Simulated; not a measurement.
Results of a calculation; reference values are marked as such.
Species: Ce III. Configuration: [Xe] 6s2 (not the ground configuration). Level of theory: non-relativistic Kohn-Sham, revPBE, spin-polarised, spherical densities, point nucleus; relativity is left out, which matters for an element this heavy (a radial shooting solver on a logarithmic mesh with Libxc functionals).

Normalised radial functions P(r) = r R(r), r in bohr:

r,5s
0.00288,0.0657
0.003352,0.0743
0.003872,0.0831
0.004507,0.0930
0.005247,0.1033
0.006108,0.1138
0.007055,0.1235
0.008213,0.1330
0.009561,0.1411
0.01113,0.1468
0.01285,0.1489
0.01496,0.1465
0.01742,0.1379
0.02028,0.1215
0.02342,0.0976
0.02727,0.0628
0.03174,0.0180
0.03695,-0.0354
0.04268,-0.0913
0.04968,-0.1505
0.05784,-0.2025
0.06733,-0.2372
0.07776,-0.2446
0.09053,-0.2162
0.1054,-0.1457
0.1227,-0.0361
0.1417,0.0914
0.165,0.2263
0.192,0.3274
0.2236,0.3588
0.2582,0.3007
0.3006,0.1438
0.3499,-0.0830
0.4073,-0.3200
0.4704,-0.4847
0.5477,-0.5287
0.6376,-0.4036
0.7422,-0.1257
0.8572,0.2184
0.9979,0.5771
1.162,0.8451
1.352,0.9672
1.562,0.9376
1.818,0.7854
2.117,0.5714
2.464,0.3613
2.846,0.2052
3.313,0.0977
3.857,0.0392
4.49,0.0129
5.186,0.0036
6.037,0.0007
7.028,0.0001
8.182,0.0000
9.449,0.0000
11,0.0000

5s: eigenvalue -58.627 eV, 4 radial nodes at r = 0.0335, 0.128, 0.332, 0.784 bohr, <r> = 1.53 bohr, 90 % of the charge inside 2.18 bohr.

Time and hardware: the calculation behind this took 0.19 s on one thread of Intel Xeon Platinum 8375C. The host was shared, so the time is rough.
